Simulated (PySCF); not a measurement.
One of the candidates below gave these computed data.

All candidates are C5H10O2Si.

| technique | computed result |
| --- | --- |
| Polarisability | 82.6 au [CAM-B3LYP/def2-SVPD] |
| Dipole | 1.06 D [CAM-B3LYP/def2-SVPD] |
| UV, strongest line | among the 8 lowest singlet transitions: S3 at 7.64 eV (162 nm, f = 0.031) [TDDFT CAM-B3LYP/def2-SVPD] |
| Rotational structure | rotational constants A, B, C: 4.022, 1.158, 1.008 GHz [GFN2-xTB] |
| UV, first state | lowest singlet excitation: 7.18 eV (173 nm, f = 0.001) [TDDFT CAM-B3LYP/def2-SVPD] |
| Triplet | lowest triplet excitation (Tamm–Dancoff): 6.82 eV [TDA CAM-B3LYP/def2-SVPD] |

Gas-phase values; electronic properties from PySCF, density fitting. Levels stand in brackets. One conformer (not necessarily the lowest) at the GFN2-xTB geometry, without solvent, vibrations or thermal averaging.

Question: Which candidate is it?
A. `C1CC1[C@H]1CO[SiH2]O1`
B. `C[SiH](C)/C=C/C(=O)O`
C. `C=C[C@]1(O)C[Si@@H](O)C1`

Answer: A. It is `C1CC1[C@H]1CO[SiH2]O1`. Numbering: `[CH2:1]1[CH2:2][CH:3]1[C@H:4]1[CH2:5][O:6][SiH2:7][O:8]1`. Its formula, C5H10O2Si, gives 2 degrees of unsaturation: 2 rings and 0 π bonds in the structure found. The optimised geometry has point group C1 and is an asymmetric top.

The others, at the same levels:
- `C[SiH](C)/C=C/C(=O)O` fails: its computed lowest singlet excitation is 4.94 eV (251 nm, f = 0.000) (against 7.18 eV), lowest triplet excitation (Tamm–Dancoff) is 3.74 eV (against 6.82 eV) and strongest line among the 8 lowest singlet transitions is S2 at 6.05 eV (205 nm, f = 0.516) (against S3 at 7.64 eV).
- `C=C[C@]1(O)C[Si@@H](O)C1` fails: its computed lowest singlet excitation is 6.89 eV (180 nm, f = 0.025) (against 7.18 eV), lowest triplet excitation (Tamm–Dancoff) is 4.49 eV (against 6.82 eV) and strongest line among the 8 lowest singlet transitions is S4 at 7.16 eV (173 nm, f = 0.391) (against S3 at 7.64 eV).

Each candidate is one conformer, not necessarily the lowest. The conformers computed, where there is a choice (atom-mapped SMILES and torsion angles):
- `[CH3:1][SiH:2]([CH3:3])/[CH:4]=[CH:5]/[C:6](=[O:7])[OH:8]`: C1–Si2–C4–C5 120°, C4–C5–C6–O7 0°, H–O8–C6–C5 180°
- `[CH2:1]=[CH:2][C@:3]1([OH:4])[CH2:5][Si@@H:6]([OH:7])[CH2:8]1`: C1–C2–C3–O4 -7°, H–O4–C3–C2 -55°, H–O7–Si6–C5 48°

The conformers of `C1CC1[C@H]1CO[SiH2]O1` aren't listed.

Run times: 3 timed runs behind this (TDDFT CAM-B3LYP/def2-SVPD; inputs of 18 atoms) needed 75 s to 2.7 min of wall time each, on one thread of various Arm Neoverse and Intel Xeon processors. The hosts were shared, so the times are rough.
